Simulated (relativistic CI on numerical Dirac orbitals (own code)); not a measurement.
## What each ingredient does to the levels of Fr²⁸⁺

Base calculation: Dirac-Coulomb-Breit CI, separate exchange-only KLI orbitals for each configuration, model QED, unscaled Slater integrals.

Configurations in the expansion (outside the closed core [Ar] 3d10): 4s2.4p6.4d10.4f13, 4s2.4p6.4d10.4f12.5s, 4s2.4p6.4d10.4f11.5s2, 4s2.4p6.4d9.4f14, 4s2.4p6.4d10.4f12.5p, 4s2.4p6.4d10.4f11.5s.5p, 4s2.4p6.4d10.4f11.5p2, 4s2.4p6.4d10.4f12.5d, 4s2.4p6.4d10.4f11.5s.5d, 4s2.4p5.4d10.4f14, 4s2.4p6.4d10.4f11.5p.5d, 4s2.4p6.4d9.4f12.5s2, 4s2.4p6.4d9.4f13.5s, 4s2.4p6.4d10.4f12.5f, 4s2.4p6.4d9.4f12.5s.5p, 4s2.4p6.4d10.4f12.6s, 4s2.4p6.4d10.4f11.5d2, 4s2.4p6.4d9.4f13.5p, 4s2.4p6.4d10.4f12.6p, 4s.4p6.4d10.4f14, 4s2.4p6.4d9.4f12.5p2, 4s2.4p6.4d10.4f12.5g, 4s2.4p6.4d8.4f14.5s, 4s2.4p6.4d10.4f12.6d, 4s2.4p6.4d8.4f14.5p, 4s2.4p5.4d10.4f12.5s2, 4s2.4p6.4d8.4f13.5s2, 4s2.4p6.4d9.4f13.5d, 4s2.4p6.4d10.4f12.7s, 4s2.4p6.4d8.4f14.5d, 4s2.4p5.4d10.4f13.5s, 4s2.4p5.4d9.4f14.5s, 4s2.4p6.4d9.4f13.6s. Levels of other configurations are missing.

The lowest level and the first level of each name with at least 55 % of one term (blank where a level has no safe partner in the second run):

| Level | Base (cm⁻¹) | Shift (cm⁻¹) |
| --- | --- | --- |
| 4s2.4p6.4d10.4f13 2F°_7/2 | 0 | 0 |
| 4s2.4p6.4d10.4f13 2F°_5/2 | 63416 | -5 |
| 4s2.4p6.4d10.4f12.5s 4H_13/2 | 874141 | +1414 |
| 4s2.4p6.4d10.4f12.5s 2H_11/2 | 885499 | +1572 |
| 4s2.4p6.4d10.4f12.5s 4F_9/2 | 887792 | +3034 |
| 4s2.4p6.4d10.4f12.5s 4H_9/2 | 938620 | +1740 |
| 4s2.4p6.4d10.4f12.5s 4H_11/2 | 940063 | +1210 |
| 4s2.4p6.4d10.4f12.5s 4F_7/2 | 949012 | +2842 |
| 4s2.4p6.4d10.4f12.5s 4F_5/2 | 957541 | +3079 |
| 4s2.4p6.4d10.4f12.5s 2F_7/2 | 959146 | +2493 |
| 4s2.4p6.4d10.4f12.5s 4P_1/2 | 987093 | +6985 |
| 4s2.4p6.4d10.4f12.5s 4P_5/2 | 990460 | +4226 |
| 4s2.4p6.4d10.4f12.5s 2I_13/2 | 1005650 | +1756 |
| 4s2.4p6.4d10.4f12.5s 2I_11/2 | 1006011 | +2166 |
| 4s2.4p6.4d10.4f12.5s 4H_7/2 | 1006810 | +2474 |
| 4s2.4p6.4d10.4f12.5s 4P_3/2 | 1014018 | +5326 |
| 4s2.4p6.4d10.4f12.5s 2P_1/2 | 1024034 | +5018 |
| 4s2.4p6.4d10.4f12.5s 2S_1/2 | 1138005 | +10116 |
| 4s2.4p6.4d10.4f12.5p 4G°_11/2 | 1352375 | +2478 |
| 4s2.4p6.4d10.4f12.5p 2K°_13/2 | 1482773 | +937 |
| 4s2.4p6.4d10.4f12.5p 2H°_11/2 | 1485957 | +2458 |
| 4s2.4p6.4d10.4f12.5p 4I°_15/2 | 1773847 | +827 |

At this charge energies of transitions that change n are usually good to better than 1 %, and those within a shell (Δn = 0) to a few per cent.

**Question.** One thing was changed in a second run, which moved the levels as shown. Which?
A. QED terms removed
B. P86 correlation estimate
C. configuration mixing switched off
D. Breit term removed

**Answer.** C. Configuration mixing switched off. Without mixing, levels that were pushed by configurations of the same parity and J return to their single-configuration places.

LS names give the leading component of a level, which can be under half, so a name can repeat, a term be missing and a line seem to break the LS rules.

Of two timed runs behind this, the shorter took 14 s of wall time and the longer 15 s, on one thread (processor not recorded).
